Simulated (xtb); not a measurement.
xtb input (GFN1-xTB):

```bash
xtb mol.xyz --gfn 1 --sp --chrg 1 --uhf 0
```
mol.xyz:
```
3

Au    -0.00000000    -0.00000000    -0.38970877
O      0.00000000     0.00000000     2.67694241
C      0.00000000     0.00000000     1.56190893
```

End of the output:

```
         :::::::::::::::::::::::::::::::::::::::::::::::::::::
         ::                     SUMMARY                     ::
         :::::::::::::::::::::::::::::::::::::::::::::::::::::
         :: total energy             -10.161147966173 Eh    ::
         :: gradient norm              0.049862347477 Eh/a0 ::
         :: HOMO-LUMO gap              1.893819837877 eV    ::
         ::.................................................::
         :: SCC energy               -10.251626512189 Eh    ::
         :: -> electrostatic           0.233771224253 Eh    ::
         :: repulsion energy           0.091118119196 Eh    ::
         :: dispersion energy         -0.000639573180 Eh    ::
         :: halogen bond corr.         0.000000000000 Eh    ::
         :: add. restraining           0.000000000000 Eh    ::
         :: total charge               1.000000000000 e     ::
         :::::::::::::::::::::::::::::::::::::::::::::::::::::

           -------------------------------------------------
          |                Property Printout                |
           -------------------------------------------------

    * Orbital Energies and Occupations

         #    Occupation            Energy/Eh            Energy/eV
      -------------------------------------------------------------
         1        2.0000           -1.1333377             -30.8397
         2        2.0000           -0.9571617             -26.0457
         3        2.0000           -0.9267583             -25.2184
         4        2.0000           -0.9267583             -25.2184
         5        2.0000           -0.8254929             -22.4628
         6        2.0000           -0.7142360             -19.4354
         7        2.0000           -0.7142360             -19.4354
         8        2.0000           -0.7087915             -19.2872
         9        2.0000           -0.7087915             -19.2872
        10        2.0000           -0.7027621             -19.1231 (HOMO)
        11                         -0.6331655             -17.2293 (LUMO)
        12                         -0.5942149             -16.1694
        13                         -0.5942149             -16.1694
        14                         -0.4867028             -13.2439
        15                         -0.4867028             -13.2439
        16                         -0.1800466              -4.8993
Note: The following floating-point exceptions are signalling: IEEE_DENORMAL
normal termination of xtb
        17                          0.7894198              21.4812
      -------------------------------------------------------------
                  HL-Gap            0.0695966 Eh            1.8938 eV
             Fermi-level           -0.6679638 Eh          -18.1762 eV

  Mulliken/CM5 charges         n(s)   n(p)   n(d)
     1Au    0.65662  0.71845   1.035  0.087  9.222
     2O    -0.11003 -0.16117   1.704  4.406  0.000
     3C     0.45341  0.44273   1.252  2.295  0.000

Wiberg/Mayer (AO) data.
largest (>0.10) Wiberg bond orders for each atom

 ---------------------------------------------------------------------------
     #   Z sym  total        # sym  WBO       # sym  WBO       # sym  WBO
 ---------------------------------------------------------------------------
     1  79 Au   1.311 --     3 C    1.133     2 O    0.177
     2   8 O    2.579 --     3 C    2.402     1 Au   0.177
     3   6 C    3.535 --     2 O    2.402     1 Au   1.133
 ---------------------------------------------------------------------------

Topologies differ in total number of bonds
Writing topology from bond orders to xtbtopo.mol

 dipole moment from electron density (au)
     X       Y       Z
  -0.0000   0.0000  -0.6931  total (Debye):    1.762

           -------------------------------------------------
          | TOTAL ENERGY              -10.161147966173 Eh   |
          | GRADIENT NORM               0.049862347477 Eh/α |
          | HOMO-LUMO GAP               1.893819837877 eV   |
           -------------------------------------------------

------------------------------------------------------------------------
------------------------------------------------------------------------
 total:
 SCF:
```
